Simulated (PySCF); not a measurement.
# Finite-field polarisability of Pb²⁺ (lead, charge +2)

[Xe] 4f14 5d10 6s2, closed-shell 1S. Computed with PySCF 2.14 in aug-cc-pwCVTZ-PP with ECP60MDF, with scalar relativity through the core potential. Frozen: 5s2 5p6 5d10. Energy changes in a uniform field (μhartree):

| axis | F (au) | HF | MP2 | CCSD | CCSD(T) |
| --- | --- | --- | --- | --- | --- |
| x | 0.0036 | -101.072 | -99.116 | -98.120 | -98.120 |
| x | 0.0072 | -404.321 | -396.496 | -392.515 | -392.515 |

(1) Derive α along x at CCSD(T) from the two fields.

(2) And the mean polarisability at each level?

## Answers

(1) With ΔE = −αF²/2 − γF⁴/24, α = −(16 ΔE(F) − ΔE(2F))/(6F²) = 15.14 bohr³.

(2) HF 15.60, MP2 15.30, CCSD 15.14, CCSD(T) 15.14 bohr³.
